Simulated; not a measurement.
`NB[SiH](F)Cl`. Charge 0, multiplicity 1.

Cartesian coordinates in Å:
```
N 1.4475 0.6910 -0.2854
B 0.2246 0.2804 -0.7815
Si -1.0159 -0.7025 0.4528
F -0.2748 -0.9243 1.8617
Cl -2.6877 0.4388 0.8194
H 2.1209 1.2052 -0.8308
H 1.7477 0.5149 0.6603
H -0.0573 0.5305 -1.9173
H -1.5049 -2.0341 0.0209
```

Problem. What are the harmonic wavenumbers in cm⁻¹ at PBE0-D4/def2-TZVP (finite differences of forces, unscaled)? (Best estimate.)

Solution. Computed: 63, 111, 174, 250, 375, 509, 574, 604, 684, 801, 813, 871, 899, 924, 1147, 1377, 1649, 2230, 2617, 3592, 3684.

Problem. Is this a minimum?

Solution. Yes, all 21 modes are real.

Problem. Give the ideal-gas thermochemistry at 298.15 K and 1 bar (rigid rotor, harmonic oscillator; point group C1, symmetry number 1).

Solution. Zero-point energy 143.2 kJ/mol; H(298) − E = 163.6 kJ/mol; entropy 348.2 J/(mol·K), of which translation 167.6, rotation 115.3, vibration 65.3; G(298) − E = 59.8 kJ/mol. Modes under 100 cm⁻¹ are hindered rotations or soft bends, so the harmonic entropy is rough.

Problem. And at 400, 500, 600, 800 and 1000 K?

Solution. 
```json
{"T (K)": "400", "H − E (kJ/mol)": "174.9", "S (J/mol/K)": "380.9", "G − E (kJ/mol)": "22.6"}
{"T (K)": "500", "H − E (kJ/mol)": "187.7", "S (J/mol/K)": "409.3", "G − E (kJ/mol)": "-17.0"}
{"T (K)": "600", "H − E (kJ/mol)": "201.6", "S (J/mol/K)": "434.6", "G − E (kJ/mol)": "-59.2"}
{"T (K)": "800", "H − E (kJ/mol)": "232.1", "S (J/mol/K)": "478.3", "G − E (kJ/mol)": "-150.6"}
{"T (K)": "1000", "H − E (kJ/mol)": "265.0", "S (J/mol/K)": "515.0", "G − E (kJ/mol)": "-250.0"}
```

Problem. Rotational constants (cm⁻¹)?

Solution. 0.1565, 0.0631, 0.05124.

Wall-clock times of runs on this molecule (9 atoms): PBE0-D4/def2-TZVP relaxation, 47 s; PBE0-D4/def2-TZVP vibrational analysis, 2.7 min. They ran on 4 threads of Arm Neoverse N1. The hosts were shared with other jobs. The program was a development build.
